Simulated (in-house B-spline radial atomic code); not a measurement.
Configurations of neutral thorium, with energies counted from [Rn] (6d3/2)2 7s2. Computed with a radial B-spline atomic code at the basis-set limit: Dirac-Hartree-Fock, average of each configuration as written, Fermi nucleus of rms radius 5.7848 fm. Energies include first-order Breit, QED and recoil terms.

Occupations are held fixed; configurations that lie above the ionisation limit could autoionise.

| configuration | E - E(ref) (eV) | highest orbital | its <r> (bohr) |
| --- | --- | --- | --- |
| [Rn] (6d3/2)2 7s1 (7p1/2)1 | 1.6531 | 7p1/2 | 5.449 |
| [Rn] (5f7/2)1 (6d3/2)1 7s2 | 2.1227 | 6d3/2 | 3.315 |
| [Rn] (6d3/2)1 (6d5/2)1 (6f7/2)1 7s1 | 5.0968 | 6f7/2 | 16.16 |
| [Xe] 4f14 (5d3/2)3 (5d5/2)6 6s2 6p6 (6d5/2)2 7s2 (7f5/2)1 | 103.2 | 7f5/2 | 31.32 |

(1) Order these further configurations by energy, lowest first.
A. [Rn] (6d3/2)1 7s2 (9p3/2)1
B. [Rn] (6d3/2)1 (6d5/2)1 7s2
C. [Rn] (6d3/2)1 7s2 8s1
D. [Xe] 4f14 (5d3/2)4 (5d5/2)5 6s2 6p6 (6d3/2)2 7s2 (8p3/2)1
E. [Rn] (6d3/2)1 7s2 (8p1/2)1

## Answers

(1) B (0.40764 eV), C (3.3912 eV), E (3.923 eV), A (4.6117 eV), D (94.4 eV).

Time and hardware: 10 timed runs behind this took 1.5 to 45 s of wall time each (median 3.4 s), on one thread (processor not recorded).
